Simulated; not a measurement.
C$_{2}$H$_{10}$GaN (`C[NH+](C)[GaH3-]`), 14 atoms. Total charge 0; spin multiplicity 1. Correlated methods include outer-core shells of Ga, which these sets cover unevenly. Scalar relativity is left out up to krypton. All runs use 4 threads of a server CPU on a shared host. Correlated methods freeze the cores.

Task: Give the basis size and wall time and peak host memory of each of these runs. direct RPA on PBE orbitals/def2-TZVPP energy; RKS PBE0-D4/def2-QZVPP energy; RKS PBE0-D4/def2-TZVP relaxation (7 steps); RKS B3LYP-D4/def2-TZVPP energy and forces; RKS ωB97M-V/def2-SVP energy; RKS ωB97M-V/def2-QZVPP energy; RHF-CCSD(T)/def2-SVP energy; RHF-MP2/def2-QZVPP energy; RKS r2SCANh-D4/def2-TZVPP energy; RKS PBE0-D4/def2-TZVP frequencies; RKS BLYP-D4/def2-TZVPP energy; RKS PBE0-D4/def2-SVP energy. (Best estimate.)

Result: the program gave: Other jobs shared the machine, so times are rough.

```csv
level,job,functions,wall time,peak host memory (GiB)
RKS PBE0-D4/def2-SVP,energy,124,1.6 s,0.34
RKS BLYP-D4/def2-TZVPP,energy,281,4.6 s,0.4
RKS ωB97M-V/def2-SVP,energy,124,6 s,0.45
direct RPA on PBE orbitals/def2-TZVPP,energy,281,7 s,0.81
RKS B3LYP-D4/def2-TZVPP,energy and forces,281,8.5 s,0.92
RKS r2SCANh-D4/def2-TZVPP,energy,281,9.5 s,0.83
RHF-CCSD(T)/def2-SVP,energy,124,14 s,0.78
RKS PBE0-D4/def2-QZVPP,energy,560,17 s,2.4
RKS ωB97M-V/def2-QZVPP,energy,560,34 s,2.7
RHF-MP2/def2-QZVPP,energy,560,43 s,4.7
RKS PBE0-D4/def2-TZVP,relaxation (7 steps),201,47 s,0.61
RKS PBE0-D4/def2-TZVP,frequencies,201,5.8 min,0.62
```

B3LYP here is the variant with VWN-RPA as its local correlation; programs differ in this.
